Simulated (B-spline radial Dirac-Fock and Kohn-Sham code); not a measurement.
**X-ray lines that fill the 2p1/2 vacancy in No³⁺**

System: No³⁺ in the configuration [Rn] 5f13.

The computed values come from a B-spline atomic structure program: independent-particle rates on relativistic LDA orbitals of the hole state (multipoles up to L = 3, Coulomb Auger matrix elements, transition energies from Dirac-Fock).

```tsv
line	multipole	energy (eV)	width (meV)	share (%)
Lη (L2-M1)	E1	20571.7	153	2.15
L2-M3	E2	22543.9	9.39	0.132
Lβ1 (L2-M4)	E1	23225.3	5270	74.3
Lγ5 (L2-N1)	E1	26152.7	43.4	0.612
L2-N3	E2	26782.3	3.06	0.0432
Lγ1 (L2-N4)	E1	27107.2	1290	18.2
L2-N6	E2	–	10.4	0.147
L2-O1	E1	27762.2	12.3	0.173
Lγ6 (L2-O4)	E1	28089.8	291	4.11
L2-P1	E1	28190.4	2.54	0.0359
```

The listed lines hold 99.9 % of the radiative rate. A dash stands for an energy that rests on an unreliable hole state. The radiative width is 7.09 eV in the length form and 7.28 eV in the velocity form; the two differ because the transition energies are not eigenvalue differences of the potential that gave the orbitals.
